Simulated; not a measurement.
Born–Oppenheimer molecular dynamics of C2H5BN2S (11 atoms, charge 0, multiplicity 1). It goes on from the last frame of an earlier run, with new velocities.

These are results of RKS PBE0/6-31G, not measurements.

```yaml
ensemble: NVE (velocity Verlet)
time_step: 0.5 fs
steps_asked: 250
starting_velocities_drawn_for: 500 K
masses: H 10 u
seed: 10212
```

Frames 0.5 fs apart, positions in Å.

Velocities at 75.0 fs (Å/ps):

```
N -5.61 0.65 1.08
B -2.21 -0.43 -1.39
N -1.79 -0.61 2.44
C -1.57 -9.36 6.42
C -3.49 2.77 -6.88
S 0.16 0.85 3.24
H 2.50 1.87 -0.34
H 5.36 5.19 -1.92
H -3.40 -1.50 -8.12
H 4.37 5.95 -4.93
H 9.49 -5.91 2.07
```

```xyz
11
Properties=species:S:1:pos:R:3 time_fs=75.0 energy_less_start_eV=0.220 T=311
N -0.410 -1.671 0.671
B -0.031 -0.363 0.397
N 0.996 0.476 1.060
C 0.794 1.357 -0.103
C -0.331 0.777 -0.616
S -0.974 0.808 -2.243
H -1.091 -2.089 0.098
H 0.159 -2.261 1.262
H 1.885 0.402 1.572
H 1.508 2.071 -0.498
H -2.324 0.736 -1.907
11
Properties=species:S:1:pos:R:3 time_fs=75.5 energy_less_start_eV=0.226 T=306
N -0.412 -1.671 0.671
B -0.032 -0.363 0.397
N 0.995 0.476 1.061
C 0.793 1.353 -0.100
C -0.332 0.778 -0.619
S -0.974 0.809 -2.242
H -1.090 -2.089 0.098
H 0.162 -2.258 1.261
H 1.883 0.402 1.568
H 1.510 2.074 -0.501
H -2.319 0.734 -1.905
11
Properties=species:S:1:pos:R:3 time_fs=76.0 energy_less_start_eV=0.236 T=297
N -0.415 -1.670 0.672
B -0.033 -0.364 0.397
N 0.994 0.476 1.062
C 0.792 1.348 -0.097
C -0.334 0.779 -0.622
S -0.974 0.809 -2.240
H -1.089 -2.088 0.097
H 0.164 -2.256 1.260
H 1.881 0.401 1.563
H 1.513 2.077 -0.503
H -2.315 0.731 -1.905
11
Properties=species:S:1:pos:R:3 time_fs=76.5 energy_less_start_eV=0.250 T=285
N -0.417 -1.670 0.672
B -0.034 -0.364 0.397
N 0.994 0.476 1.063
C 0.792 1.343 -0.093
C -0.335 0.781 -0.625
S -0.974 0.810 -2.239
H -1.088 -2.088 0.097
H 0.167 -2.253 1.259
H 1.879 0.400 1.559
H 1.515 2.080 -0.506
H -2.310 0.728 -1.904
11
Properties=species:S:1:pos:R:3 time_fs=77.0 energy_less_start_eV=0.267 T=271
N -0.419 -1.669 0.673
B -0.035 -0.364 0.397
N 0.993 0.476 1.064
C 0.791 1.338 -0.090
C -0.336 0.782 -0.628
S -0.974 0.810 -2.237
H -1.088 -2.087 0.096
H 0.169 -2.251 1.258
H 1.877 0.399 1.555
H 1.517 2.083 -0.508
H -2.305 0.725 -1.903
11
Properties=species:S:1:pos:R:3 time_fs=77.5 energy_less_start_eV=0.285 T=255
N -0.421 -1.668 0.674
B -0.036 -0.365 0.398
N 0.993 0.477 1.065
C 0.791 1.334 -0.087
C -0.337 0.783 -0.631
S -0.974 0.811 -2.236
H -1.088 -2.088 0.095
H 0.171 -2.248 1.257
H 1.874 0.398 1.550
H 1.518 2.086 -0.510
H -2.300 0.722 -1.902
11
Properties=species:S:1:pos:R:3 time_fs=78.0 energy_less_start_eV=0.305 T=238
N -0.422 -1.667 0.675
B -0.038 -0.365 0.399
N 0.993 0.477 1.066
C 0.790 1.329 -0.085
C -0.337 0.784 -0.633
S -0.974 0.811 -2.235
H -1.088 -2.088 0.094
H 0.173 -2.246 1.256
H 1.872 0.397 1.546
H 1.520 2.088 -0.511
H -2.295 0.719 -1.901
11
Properties=species:S:1:pos:R:3 time_fs=78.5 energy_less_start_eV=0.325 T=221
N -0.423 -1.666 0.675
B -0.039 -0.366 0.401
N 0.992 0.478 1.066
C 0.790 1.325 -0.082
C -0.338 0.785 -0.635
S -0.975 0.812 -2.234
H -1.088 -2.089 0.093
H 0.175 -2.243 1.255
H 1.869 0.396 1.542
H 1.521 2.090 -0.513
H -2.291 0.716 -1.900
11
Properties=species:S:1:pos:R:3 time_fs=79.0 energy_less_start_eV=0.344 T=205
N -0.424 -1.665 0.676
B -0.040 -0.366 0.403
N 0.992 0.478 1.066
C 0.790 1.321 -0.080
C -0.338 0.786 -0.637
S -0.975 0.812 -2.233
H -1.089 -2.090 0.092
H 0.177 -2.241 1.254
H 1.866 0.395 1.537
H 1.522 2.092 -0.514
H -2.286 0.713 -1.899
11
Properties=species:S:1:pos:R:3 time_fs=79.5 energy_less_start_eV=0.362 T=189
N -0.425 -1.663 0.677
B -0.041 -0.366 0.405
N 0.991 0.479 1.067
C 0.791 1.317 -0.078
C -0.337 0.786 -0.638
S -0.975 0.813 -2.232
H -1.089 -2.091 0.091
H 0.178 -2.238 1.253
H 1.864 0.394 1.533
H 1.523 2.094 -0.515
H -2.282 0.710 -1.899
11
Properties=species:S:1:pos:R:3 time_fs=80.0 energy_less_start_eV=0.377 T=176
N -0.425 -1.662 0.678
B -0.043 -0.366 0.407
N 0.991 0.480 1.067
C 0.791 1.314 -0.076
C -0.337 0.787 -0.638
S -0.976 0.814 -2.232
H -1.091 -2.092 0.089
H 0.180 -2.236 1.252
H 1.861 0.393 1.529
H 1.524 2.096 -0.516
H -2.277 0.708 -1.898
11
Properties=species:S:1:pos:R:3 time_fs=80.5 energy_less_start_eV=0.389 T=166
N -0.426 -1.661 0.679
B -0.044 -0.366 0.409
N 0.990 0.480 1.067
C 0.792 1.311 -0.075
C -0.336 0.787 -0.639
S -0.976 0.815 -2.231
H -1.092 -2.094 0.087
H 0.181 -2.234 1.250
H 1.859 0.392 1.525
H 1.524 2.097 -0.517
H -2.273 0.705 -1.897
```

Of the whole run (125 fs, mean temperature of the second half 275 K): The conserved energy stayed within 0.067 meV per atom of its start (net change 0.011 meV per atom), so the integration is sound. The temperature averaged 0.55 of the 500 K drawn at the start: a run that starts near a minimum puts about half its kinetic energy into the potential. A run of 0.12 ps of so small a system gives no equilibrium averages. Limits of this set-up: no polarisation functions.

The run took 11 min on 1 thread of Arm Neoverse V2, with other jobs on the host, peak memory 0.14 GiB.
